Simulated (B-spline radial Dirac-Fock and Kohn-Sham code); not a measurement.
**How core holes in Sg²⁺ decay**

System: the Sg²⁺ ion in the configuration [Rn] 5f14 6d3 7s1 (predicted ground configuration).

These are calculated numbers from a radial B-spline solver; the model is independent-particle rates on relativistic LDA orbitals of the hole state (multipoles up to L = 3, Coulomb Auger matrix elements, transition energies from Dirac-Fock).

Partial widths are in eV. Coster-Kronig decay leaves a hole in the same principal shell; its rates are the weakest part of the model, often 1.5 to 2.5 times too large and more for N holes. Holes without an open Auger channel, or with an unreliable SCF state, are not listed.

| hole | radiative | Auger | Coster-Kronig | total | fluorescence yield | lifetime (fs) |
| --- | --- | --- | --- | --- | --- | --- |
| K | 159 | 2.82 | 0 | 162 | 0.983 | 0.00407 |
| L1 | 5.23 | 2.47 | 11.3 | 19.0 | 0.275 | 0.0346 |
| L2 | 8.59 | 3.18 | 2.50 | 14.3 | 0.602 | 0.0461 |
| L3 | 6.92 | 5.44 | 0 | 12.4 | 0.560 | 0.0533 |
| M1 | 0.294 | 2.02 | 19.3 | 21.6 | 0.0136 | 0.0305 |
| M2 | 0.291 | 2.09 | 15.0 | 17.4 | 0.0168 | 0.0379 |
| M3 | 0.328 | 3.35 | 10.0 | 13.7 | 0.0240 | 0.0481 |
| M4 | 0.468 | 4.65 | 0.606 | 5.73 | 0.0816 | 0.115 |
| M5 | 0.422 | 5.05 | 0 | 5.48 | 0.0771 | 0.120 |
| N1 | 0.0232 | 0.757 | 13.4 | 14.2 | 0.00164 | 0.0465 |
| N2 | 0.0265 | 0.804 | 13.5 | 14.3 | 0.00185 | 0.0459 |
| N3 | 0.0167 | 0.963 | 9.76 | 10.7 | 0.00156 | 0.0613 |
| N4 | 0.0124 | 1.14 | 4.97 | 6.12 | 0.00202 | 0.108 |
| N5 | 0.00978 | 1.29 | 5.43 | 6.73 | 0.00145 | 0.0978 |
| N6 | 0.000441 | 1.22 | 0 | 1.22 | 0.000363 | 0.541 |
| N7 | 0.000381 | 1.27 | 0 | 1.27 | 0.000299 | 0.516 |
